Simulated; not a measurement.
Reactions of C3H7FMg, SMILES `C[CH](C)[Mg][F]`.

Isolated molecules relaxed with PBE0-D4/def2-TZVP; ΔE leaves out vibrations. CCSD(T)/CBS adds triple-zeta CCSD(T) − MP2 to the extrapolated MP2 energy (def2 sets, frozen cores). This one scheme is used for every species. DFT in def2-TZVPP. def2 core potentials past Kr. For Ga, Ge, Mg, Mo, Ti outer-core shells are correlated without core-valence functions, which leaves a few kJ/mol of doubt a bond. Scalar relativity is left out up to krypton. One conformer a species, not always the lowest.

```tsv
reaction	HF/CBS(def2) (kJ/mol)	r2SCAN-D4 (kJ/mol)
`C[CH](C)[Mg][F]` + NH₃ → `[NH2][Mg][F]` + `CCC`	-116	-100
`C[CH](C)[Mg][F]` + `CC[SiH2]S` → `CC[SiH2]SC` + `C[CH2][Mg][F]`	2	-1
`C[CH](C)[Mg][F]` + `CC(C)[O][Ti]([OH])([OH])[OH]` → `CC(C)[O][Ti]([OH])([OH])[O]C(C)C` + `[F][MgH]`	-6	4
`C[CH](C)[Mg][F]` + `C[CH](C)[GaH2]` → `C[CH](C)[Mg][CH](C)C` + `[F][GaH2]`	101	103
`C[CH](C)[Mg][F]` + `C[N]=[Mo](=[O])([OH])[F]` → `C[N]=[Mo](=[O])([F])[O]C` + `C[CH2][Mg][F]`	21	29
`C[CH](C)[Mg][F]` + `COCO` → `COCOC` + `C[CH2][Mg][F]`	18	27
`C[CH](C)[Mg][F]` + `C[O][AlH2]` → `CC[O][AlH2]` + `C[CH2][Mg][F]`	-30	-26
`C[CH](C)[Mg][F]` + `[OH][Ge][F]` → `CC(C)[O][Ge][F]` + `[F][MgH]`	9	20
```

**Question.** Give the CCSD(T)/CBS values in the same order. (An estimate is asked.)

**Answer.** Computed: -95, 1, 9, 108, 34, 32, -25, 28 kJ/mol.

Largest T1 diagnostic: 0.022, for `C[N]=[Mo](=[O])([OH])[F]`.

Wall-clock times of runs on species here: PBE0-D4/def2-TZVP vibrational analysis (15 runs), 5.5 s to 3.3 min each. They ran on 2 to 8 threads of various AMD EPYC, Arm Neoverse and Intel Xeon processors (where recorded), plus one NVIDIA H100 GPU for one of the runs. Some shared hosts and GPUs; development build.
